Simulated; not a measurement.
Correlation energies from several functionals, in hartree. Species: P12+ [He] 2s1; Hf4+ [Xe] 4f14; Ne [Ne]. All-electron calculation, non-relativistic Kohn-Sham, exchange-only PBE, spin-polarised, spherical densities, point nucleus. Program: a radial shooting solver on a logarithmic mesh with Libxc functionals. Every spin shell is full or empty, so the densities are truly spherical. Functionals are evaluated on that one density, not self-consistently.

| functional | P12+ | Hf4+ | Ne |
|---|---|---|---|
| PW92 | -0.27201 | -7.1709 | -0.73923 |
| VWN5 | -0.27304 | -7.2010 | -0.74279 |
| PZ | -0.27161 | -7.1753 | -0.73661 |
| Wigner | -0.11747 | -3.7058 | -0.51443 |
| PBEsol | -0.076835 | -4.6632 | -0.40707 |
| P86 | -0.11249 | -4.6782 | -0.38400 |
| PW91 | -0.078457 | -4.4718 | -0.37703 |
| AM05 | -0.23821 | -6.7437 | -0.66418 |
| TPSS | -0.056842 | -4.1568 | -0.34903 |
| revTPSS | -0.058967 | -4.1909 | -0.35994 |
| Tao-Mo | -0.041241 | -4.0609 | -0.30986 |

Run times: 3 timed runs behind this needed 0.13 to 0.41 s of wall time each, on one thread (processor not recorded).
